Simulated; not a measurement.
C₁₁H₁₂Ru⁻, that is RuCp(cyclohexadienyl) with one electron more, relaxed as a doublet with UKS PBE-D4/def2-SVP, starting from the PBE-D4/def2-SVP geometry of the neutral singlet. Force threshold 0.03 eV/Å.

In the def2 sets Ru takes a core potential; there is no spin–orbit coupling. The highest occupied level of the relaxed charge -1 doublet lies above zero (up to 2.49 eV). By energy differences, losing it releases 0.97 eV (each at its own geometry, to the charge 0 singlet, at PBE0-D4/def2-TZVP). The relaxation made no stability test and no search for a lower SCF solution. No other spin state of charge -1 was run.

Start:

```xyz
24

Ru    0.052    0.264   -0.079
C     0.668    2.273   -0.733
C     1.307    1.282   -1.563
C     2.156    0.474   -0.718
C     2.032    0.957    0.625
C     1.111    2.067    0.623
H    -0.007    3.067   -1.077
H     1.204    1.184   -2.651
H     2.786   -0.361   -1.046
H     2.548    0.548    1.503
H     0.828    2.667    1.497
C    -0.587   -2.336    0.697
C    -0.501   -1.753   -0.703
C    -1.493   -0.813   -1.132
C    -2.110    0.025   -0.139
C    -1.640   -0.076    1.217
C    -0.641   -1.058    1.516
H     0.345   -2.887    0.928
H    -1.441   -3.042    0.865
H     0.068   -2.287   -1.482
H    -1.701   -0.632   -2.199
H    -2.837    0.799   -0.427
H    -1.962    0.672    1.960
H    -0.184   -1.034    2.519
```

(1) Estimate the energy that the relaxation releases and the steps that it takes.

(2) Does the start keep its bonding?

(3) Predict the relaxed structure.

Results:

(1) 67.8 kJ/mol, in 8 steps; 19 s on 2 threads of AMD EPYC 7R13 on a shared host and a share (18 GiB) of an NVIDIA H100 80GB HBM3. No frequencies were taken in this run, so the end may be a saddle point.

(2) By distances, no bond broke or formed. The bond that changes most is Ru1–C15, from 2.18 to 2.56 Å (atoms count from 1).

(3) 
```xyz
24

Ru    0.131    0.211   -0.050
C     0.693    2.234   -0.767
C     1.368    1.208   -1.543
C     2.313    0.532   -0.671
C     2.197    1.098    0.629
C     1.172    2.114    0.588
H     0.010    3.004   -1.151
H     1.278    1.053   -2.628
H     3.001   -0.271   -0.967
H     2.750    0.777    1.522
H     0.872    2.747    1.435
C    -0.662   -2.346    0.646
C    -0.528   -1.706   -0.729
C    -1.526   -0.723   -1.090
C    -2.402   -0.187   -0.051
C    -1.653   -0.089    1.198
C    -0.656   -1.086    1.501
H     0.231   -2.968    0.870
H    -1.575   -3.002    0.777
H     0.012   -2.235   -1.535
H    -1.738   -0.514   -2.156
H    -3.119    0.609   -0.312
H    -1.957    0.641    1.971
H    -0.211   -1.105    2.512
```
Bond lengths: 11 × C–C 1.42 to 1.52 Å; 10 × C–Ru 2.14 to 2.56 Å; 12 × C–H 1.10 to 1.13 Å.
